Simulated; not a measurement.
Relaxations of different proposals for one formula. CH5AlO, drawn as C[O][AlH2]. Multiplicity 1 throughout.

Start A:

```xyz
8

C     -0.8800    -0.0161     0.8152
O      0.1773    -0.8685     0.4596
Al     1.1438    -0.1135    -0.9318
H     -0.7993     0.3057     1.8777
H     -1.8329    -0.5739     0.7087
H     -0.9328     0.8658     0.1381
H      0.4241     0.2064    -2.3208
H      2.6997     0.1942    -0.7467
```
Charge 0, spin multiplicity 1.

The numbers are results of PBE/def2-TZVP, restricted, not measurements.

|  | start | first stationary point | final structure | point group; torsions H4-C1-O2-Al3, C1-O2-Al3-H7 (°) | ΔE (kcal/mol) |
|---|---|---|---|---|---|
| A | torsions set: H4-C1-O2-Al3 = -120 deg, C1-O2-Al3-H7 = -60 deg | minimum | same bonds | Cs; -121, 0 | 0.0 |
| B | torsions set: H4-C1-O2-Al3 = 60 deg, C1-O2-Al3-H7 = 0 deg | minimum | same bonds | Cs; 121, 0 | 0.0 |
| C | torsions set: H4-C1-O2-Al3 = 180 deg, C1-O2-Al3-H7 = -60 deg | minimum | same bonds | Cs; 121, 0 | 0.0 |
| D | torsions set: H4-C1-O2-Al3 = 0 deg, C1-O2-Al3-H7 = -60 deg | minimum | same bonds | Cs; 0, 0 | 0.0 |
| E | torsions set: H4-C1-O2-Al3 = 0 deg, C1-O2-Al3-H7 = 0 deg | minimum | same bonds | Cs; 0, 0 | 0.0 |
| F | force-field geometry of the drawing | first-order saddle (Cs; mode on H/O; against the end: sorted bond angles differing by up to 45°) | same bonds | Cs; 0, 0 | 0.0 |
| G | torsions set: H4-C1-O2-Al3 = 60 deg, C1-O2-Al3-H7 = 120 deg | minimum | same bonds | Cs; 0, -180 | 0.0 |
| H | flat 2D drawing taken as the geometry | minimum | same bonds | Cs; -121, -180 | 0.0 |
| I | torsions set: H4-C1-O2-Al3 = 0 deg, C1-O2-Al3-H7 = 60 deg | minimum | same bonds | Cs; 0, 0 | 0.0 |

A symmetric start tends to keep its symmetry and may stop on a saddle point; such points were followed down their imaginary modes. ΔE is the electronic energy of the final structure above the lowest one found. Bonds are judged by distance (1.2 times the sum of covalent radii, 1.32 for bridging hydrogen, 1.5 where pieces are held stiffly; atoms across a flat four-ring of two O, N, S or halogen bridges, and doubly bridged s-block atoms, are not joined). These are local relaxations, not a global search.
H: The run left the plane of its flat start without a push: numerical noise or an electronic solution of lower symmetry broke it.
